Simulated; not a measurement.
P, configuration [Ne] 3s2 3p3 (the NIST ground configuration).

All-electron calculation, non-relativistic Kohn-Sham, PBE, spin-polarised, spherical densities, point nucleus; open shells are filled with parallel spins first. Program: a radial shooting solver on a logarithmic mesh with Libxc functionals.

Energy parts (Ry):
part                       energy
total                  -682.23136
kinetic                 681.30796
electron-nucleus      -1624.42187
Hartree                 306.90566
exchange-correlation    -46.02310

Orbitals (lengths in bohr, moments of r in powers of bohr; <r^-3> diverges for s and p1/2; r(max) is where P^2 peaks):
| orbital | occ. | eigenvalue (Ry) | <r^-3> | <r^2> | r(max) |
|---|---|---|---|---|---|
| 1s up | 1 | -152.6867 | - | 0.01454 | 0.06803 |
| 1s down | 1 | -152.6649 | - | 0.01454 | 0.06803 |
| 2s up | 1 | -12.69383 | - | 0.3246 | 0.4205 |
| 2s down | 1 | -12.67129 | - | 0.3244 | 0.4207 |
| 2p up | 3 | -9.12912 | 62.75 | 0.2966 | 0.3546 |
| 2p down | 3 | -9.09843 | 62.67 | 0.2962 | 0.3550 |
| 3s up | 1 | -1.08257 | - | 4.178 | 1.585 |
| 3s down | 1 | -0.88245 | - | 4.271 | 1.567 |
| 3p up | 3 | -0.46259 | 3.770 | 6.476 | 1.833 |
| 3p down | 0 | -0.27469 | 3.562 | 7.459 | 1.840 |

The highest occupied level is 3p up at -6.294 eV. The spin density at the nucleus is -0.2560 e/bohr^3 (1s -0.1845, 2s 0.1009, 3s -0.1724), a Fermi contact field of -13.4 T. The electron density at the nucleus is 2191 e/bohr^3. The density falls to 0.001 e/bohr^3 at r = 4.22 bohr. Virial ratio -V/T = 2.00136. Spin moment in Bohr magnetons: 3. Summed over all electrons, <r^2> = 30.33 bohr^2, which gives a Langevin (diamagnetic) susceptibility term of -24 x 10^-6 cm^3/mol.

Run time: the calculation behind this took 0.14 s on one thread (processor not recorded).
